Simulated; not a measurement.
Reaction (ligand exchange at the Si–C bond): `O[SiH2]CC[SiH3]` + `[CH3][Ge][OH]` → `[CH3][Ge][O][SiH3]` + `CC[SiH2]O`

Computed with an electronic-structure code on PBE0-D4/def2-TZVP structures; ΔE is electronic, products minus reactants. CBS: MP2 limit from def2 TZ/QZ plus the TZ coupled-cluster correction, frozen cores. DFT in def2-TZVPP. HSE06 is defined as in plane-wave codes. For Ge outer-core shells are correlated without core-valence functions, which leaves a few kJ/mol of doubt a bond. Scalar relativity is left out up to krypton. Each species was taken in one conformer, which may not be the lowest.

```csv
level,ΔE (kJ/mol),difference from CCSD(T)/CBS
LDA (SPW92),-86.1,21.8
BLYP-D4,-102.1,5.8
r2SCAN-D4,-104.3,3.6
r2SCANh-D4,-105.6,2.3
revPBE,-97.5,10.4
BLYP,-110.3,-2.4
HSE06,-100.5,7.4
BHLYP,-121.8,-13.9
CAM-B3LYP,-114.9,-7.0
LC-ωPBE,-104.0,3.9
RPA@PBE/def2-TZVPP,-107.3,0.6
CCSD/def2-SVP,-107.3,0.6
CCSD(T)/def2-SVP,-104.1,3.8
HF/def2-TZVPP,-137.0,-29.1
SCS-MP2/def2-TZVPP,-115.9,-8.0
HF/CBS(def2),-139.1,-31.2
CCSD(T)/CBS,-107.9,0
```

Q: What do rigid-rotor, harmonic-oscillator terms from PBE0-D4/def2-TZVP frequencies (298.15 K, 1 bar) make of the CCSD(T)/CBS value? (Estimate.)

A: the program gave: ΔZPE = +0.8 kJ/mol, ΔH = -105.4 kJ/mol, ΔS = 20 J/(mol·K), ΔG = -111.4 kJ/mol.

Largest T1 diagnostic among the species: 0.014.

Leaving LDA and LC-ωPBE aside and taking each functional with its dispersion term where it has one, the values, not all of them listed here, spread over 29.4 kJ/mol, from BHLYP-D4 to revPBE-D4. LDA lies +7.9 kJ/mol from PBE without D4. At CCSD(T), def2-SVP lies +3.8 kJ/mol from the extrapolated value and def2-TZVPP −0.1 kJ/mol. From BLYP to BHLYP (50 % exact exchange), in def2-TZVPP and without D4, ΔE moves by −11.5 kJ/mol.

CCSD(T)/CBS has its own doubt, a few kJ/mol and more with outer-core shells, so smaller differences from it don't rank the levels.

Wall times of runs on species here (7 to 15 atoms): revPBE-D4/def2-TZVPP single point (4 runs), 1 to 3.9 s each on 2 to 4 threads, plus one NVIDIA H100 GPU for one of the runs; PBE0-D4/def2-TZVP vibrational analysis (4 runs), 65 s to 7.9 min each on 2 to 4 threads, plus one NVIDIA H100 GPU for one of the runs. They ran on AMD EPYC 7R13 or Intel Xeon Platinum 8581C (where recorded). Some hosts and some GPUs were shared with other jobs. The program was a development build.
